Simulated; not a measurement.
Gas-phase electronic energies from the program, PBE0-D4/def2-TZVP geometries. CCSD(T)/CBS is the MP2 limit (def2-TZVPP, def2-QZVPP) plus CCSD(T) − MP2 in def2-TZVPP, frozen cores. Functionals use def2-TZVPP. One conformer a species, not always the lowest.

`NC(N)(O)[SiH3]` + `N=C(O)[SiH3]` → `N=C([SiH3])O[SiH3]` + `NC(N)O`  (ligand exchange at the Si–C bond)

`NC(N)(O)[SiH3]`:

Cartesian coordinates in Å:
```
N 0.378 -0.227 1.504
C 0.311 0.242 0.154
N 1.571 -0.101 -0.460
O 0.252 1.664 0.008
Si -1.194 -0.560 -0.737
H 1.178 0.193 1.968
H -0.463 -0.024 2.027
H 1.722 -1.100 -0.433
H 1.614 0.229 -1.415
H -0.601 1.966 0.332
H -2.478 -0.162 -0.083
H -1.081 -2.042 -0.721
H -1.207 -0.079 -2.144
```

`N=C(O)[SiH3]`:

Z-matrix (Å, degrees):
```
Si
C 1 1.901
H 1 1.483 2 109.8
H 1 1.483 2 109.9 3 120.8
H 1 1.484 2 106.7 3 -119.5
O 2 1.347 1 112.8 3 -61.0
N 2 1.265 1 127.8 3 118.9
H 6 0.970 2 106.7 1 179.9
H 7 1.015 2 111.9 1 0.1
```

`N=C([SiH3])O[SiH3]`:

Cartesian coordinates in Å:
```
N 0.566 1.272 0.380
C -0.219 0.298 0.187
Si -2.060 0.162 0.638
O 0.264 -0.806 -0.411
Si 1.895 -0.804 -0.863
H 0.113 2.057 0.835
H -2.256 -0.972 1.574
H -2.854 -0.060 -0.595
H -2.454 1.439 1.284
H 2.175 0.242 -1.872
H 2.045 -2.148 -1.471
H 2.783 -0.679 0.314
```

`NC(N)O`:

Cartesian coordinates in Å:
```
N -0.404 -0.946 -0.777
C 0.093 -0.059 0.228
N -0.788 1.067 0.278
O 1.374 0.502 -0.021
H 0.148 -1.791 -0.840
H -0.398 -0.473 -1.674
H 0.151 -0.640 1.166
H -0.480 1.735 0.971
H -1.731 0.767 0.481
H 2.035 -0.162 0.189
```

CCSD(T)/CBS gives -1.19 eV.

Question: Another level gave -1.20 eV. Which?
A. CCSD(T)/def2-TZVPP
B. HF/def2-TZVPP
C. r2SCAN/def2-TZVPP
D. PBE/def2-TZVPP

Answer: A. CCSD(T)/def2-TZVPP -1.20, PBE -1.00, HF/def2-TZVPP -1.45, r2SCAN -1.12 eV.

Largest T1 diagnostic among the species: 0.014.

In def2-TZVPP, CCSD(T) changes the Hartree–Fock value by +0.25 eV (the triples alone add +0.04 eV) and MP2 changes it by +0.22 eV. From PBE to PBE0 (25 % exact exchange), in def2-TZVPP and without D4, ΔE moves by −0.10 eV.

CCSD(T)/CBS has its own doubt, a few kJ/mol and more with outer-core shells, so smaller differences from it don't rank the levels.

Wall times of runs on species here (9 to 13 atoms): PBE0-D4/def2-TZVPP single point (4 runs), 2 to 3.7 s each on 2 to 4 threads; MP2/def2-QZVPP single point (4 runs), 14 to 31 s each on 2 to 4 threads; PBE0-D4/def2-TZVP relaxation (4 runs), 15 to 36 s each on 2 to 4 threads; PBE0-D4/def2-TZVP vibrational analysis (2 runs), 68 to 78 s each on 2 threads; CCSD(T)/def2-TZVPP single point (4 runs), 27 s to 3.9 min each on 2 to 4 threads. They ran on various AMD EPYC, Arm Neoverse and Intel Xeon processors. The hosts were shared, so the times are rough. The program was a development build.
